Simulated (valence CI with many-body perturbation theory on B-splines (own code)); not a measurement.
**Questions on Ds97+**

Computed by relativistic CI+MBPT: three valence electrons over a frozen Dirac-Fock core [Ne], a basis of 11 s, 11 p, 10 d, 8 f, 5 g, 2 h functions for each j, with the one-electron correlation potential Σ1 (screened to all orders), the two-electron term Σ2, the three-electron term Σ3, Breit, model QED; selected single and double excitations, second order for the rest, scaled by the run's own slope (own B-spline code, finite nucleus).

The last digits are not significant, and no measured levels were compared; by estimate large intervals hold to a few tenths of a per cent, small ones and those within an open d or f shell to about a per cent.

Levels are named by their leading jj configuration (3d3/2^4 stands for four electrons in 3d with j = 3/2), which in mixed levels can hold well under half, so a name can repeat and another be missing.

Rates and lifetimes use the calculated energies. Strong lines usually hold to 10 to 20 %, long lifetimes can be off by a factor of two.

Task: What is the ground level?

Result: (3s^2 3p1/2) J=1/2, composition 100 % 3s2 3p 2P°, g = 0.615.

Task: Where does the other parity begin?

Result: At (3s 3p1/2^2) J=1/2, 23.72 Ry.

Task: How well does LS coupling describe the low levels?

Result: Among the lowest 20 levels the leading LS term, summed over configurations, holds 60 % on average. For single configurations the figures are 56 % in LS and 92 % in jj coupling. Terms mix most in the J = 5/2 level at 313.48 Ry, where the leading one holds 38 %.

Task: What is the ionisation energy?

Result: 18634 eV; NIST lists 18600 ± 400 eV (theoretical).

Task: Among levels below 800.01 Ry, which E1 lines absorb most strongly from the ground level?

Result: to (3s^2 3d3/2) J=3/2 at 0.3957 nm, f = 1.09; to (3s 3p1/2 3p3/2) J=1/2 at 0.4026 nm, f = 0.387; to (3s 3p1/2 4p1/2) J=3/2 at 0.1374 nm, f = 0.188.

A run of the calculation behind this took 82 s (wall time) on one thread of Arm Neoverse V1. The host was shared with other jobs.
